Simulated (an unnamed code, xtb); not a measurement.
Pulling on the Br1–Cl2 bond in BrCl (multiplicity 1 held). Energies count from the point at 2.165 Å.


R- and RO- levels are restricted; in cc, def2 and unpolarised 6-31G sets they are followed outwards from rest. U- levels take the lowest unrestricted solution at each point, which mixes spins at long bonds. Active spaces are followed from rest. Curves can end on different states.

Correlated levels freeze the cores. Filled d and f shells under p-block atoms count as core.

Codes used: unnamed code (Gaussian basis) for Hartree–Fock, density functionals and correlated methods; xtb for the GFN methods. Values without a source in brackets are computed. The GFN methods have no spin term and hold the electronic entropy of 300 K.

```
level                                    energy at R = 8.661 Å (kcal/mol)
---------------------------------------  --------------------------------
GFN2-xTB                                                            59.85
U-HF/def2-SVP                                                       13.14
U-CCSD(T)/def2-SVP                                                  41.06
R-CCSDT/def2-SVP                                                    41.87
CASSCF(14,8)/def2-SVP                                               32.94
SC-NEVPT2 on CASSCF(14,8)/def2-SVP                                  43.51
FIC-NEVPT4(SD) on CASSCF(14,8)/def2-SVP                             41.05
FIC-MRCISD on CASSCF(14,8)/def2-SVP                                   ___
FIC-MRCISD+Q on CASSCF(14,8)/def2-SVP                               40.62
```

Task: What belongs in the gaps?

Result: 
- FIC-MRCISD on CASSCF(14,8)/def2-SVP, energy at R = 8.661 Å (kcal/mol): 39.64

Doubts at one or more of the structures used: a spin-contaminated determinant (U-HF/def2-SVP, U-CCSD(T)/def2-SVP); other coupled-cluster roots lie near (R-CCSDT/def2-SVP); a restricted determinant that unrestricted orbitals would lower (R-CCSDT/def2-SVP).

The unnamed code is an electronic-structure program.
